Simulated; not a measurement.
Reactions of CH6S2Si (`CS[SiH2]S`).

Gas-phase electronic energies from the program, PBE0-D4/def2-TZVP geometries. CCSD(T)/CBS adds triple-zeta CCSD(T) − MP2 to the extrapolated MP2 energy (def2 sets, frozen cores). This one scheme is used for every species, atoms too. Functionals use def2-TZVPP. Open shells (•) are unrestricted, without spin–orbit coupling. Spin–orbit coupling would lower the free atoms: a little for C, S, Si. Bonds to Se are less sure, by a few kJ/mol each and by 10 to 20 or more in all where they break to atoms, as the def2 sets lack core-valence functions. Scalar relativity is left out up to krypton. Each species was taken in one conformer, which may not be the lowest.

```
                                       reaction  B2PLYP (kJ/mol)  HF/CBS(def2) (kJ/mol)  CCSD/CBS(def2) (kJ/mol)  CCSD(T)/CBS(def2) (kJ/mol)
    `CS[SiH2]S` + H₂Se → `S[SiH2][SeH]` + CH₃SH                2                     -3                        1                           3
   `CS[SiH2]S` → `[CH2]` (triplet) + `S[SiH2]S`              420                    278                      417                         430
`CS[SiH2]S` + `C[SeH]` → `C[Se][SiH2]S` + CH₃SH               -3                     -3                       -5                          -5
                 `CS[SiH2]S` → CH₃SH + `[SiH]S`              217                    212                      227                         229
        `CS[SiH2]S` + `BO` → `BO[SiH2]SC` + H₂S              -28                    -45                      -28                         -25
                   `CS[SiH2]S` → H₂ + `CS[Si]S`              139                    165                      151                         145
          `CS[SiH2]S` + H₂O → `CS[SiH2]O` + H₂S              -40                    -53                      -34                         -31
           `CS[SiH2]S` → C• + 6 H• + 2 S• + Si•             3223                   2414                     3236                        3282
```

Largest T1 diagnostic: 0.016, for `[SiH]S`.

Wall-clock times of runs on species here (2 to 12 atoms): PBE0-D4/def2-TZVPP single point (16 runs), 0.05 to 6 s each on 2 to 4 threads; CCSD(T)/def2-TZVPP single point (16 runs), 0.1 s to 5.4 min each on 2 to 4 threads, plus one NVIDIA H100 GPU for one of the runs; PBE0-D4/def2-TZVP relaxation (16 runs), 0.15 to 81 s each on 2 to 4 threads; PBE0-D4/def2-TZVP vibrational analysis (13 runs), 0.15 s to 3 min each on 2 to 4 threads. They ran on various AMD EPYC, Arm Neoverse and Intel Xeon processors (where recorded). Some hosts and some GPUs were shared with other jobs. The program was a development build.
